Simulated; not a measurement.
# Ligand exchange: BH2Br + C2H8OSi → BH2(OH) + C2H7BrSi

Species: BH2Br `BBr`, singlet; C2H8OSi `CC[SiH2]O`, singlet; BH2(OH), singlet; C2H7BrSi `CC[SiH2]Br`, singlet. The partners trade Br for OH: B–Br and Si–OH bonds give way to B–OH and Si–Br.

Shapes, held fixed at every level: PBE0-D4/def2-TZVP. Flexible molecules stand in one conformer, not always the lowest. Programs: an electronic-structure code. The zero-point and thermal change to 298 K, harmonic and unscaled (PBE0-D4/def2-TZVP), is +5.0 kJ/mol.

Task: Estimate ΔH(298 K) of this reaction.

Result: The highest level, CCSD(T)/def2-TZVPP, gives ΔH(298 K) = -57.6 kJ/mol; the levels span -81.7 to -57.6. The column of differences is taken from that level and isn't an error. No measured value is set beside it here. Relativity is left out for Br. Outer-core shells of Br are correlated, in sets that cover them unevenly.

```csv
level,kind,ΔH(298 K) (kJ/mol),less CCSD(T)/def2-TZVPP
HF/def2-TZVPP,Hartree–Fock,-58.5,-0.9
r2SCAN-D4/def2-TZVPP,meta-GGA,-61.8,-4.2
PBE0-D4/def2-TZVPP,global hybrid,-65.9,-8.3
r2SCAN0-D4/def2-TZVPP,global hybrid,-62.5,-4.9
B2PLYP/def2-TZVPP,double hybrid,-60.2,-2.6
MP2/def2-SVP,perturbation theory,-81.7,-24.1
CCSD(T)/def2-SVP,coupled cluster or CI,-80.7,-23.1
CCSD(T)/def2-TZVPP,coupled cluster or CI,-57.6,0.0
```

Timing: 28 timed runs behind this (inputs of 4 to 12 atoms) took 0.3 s to 1.9 min of wall time each (median 2.6 s), on 2 to 4 threads of Intel Xeon Platinum 8581C (where recorded). Some hosts were shared with other jobs. The program was a development build.
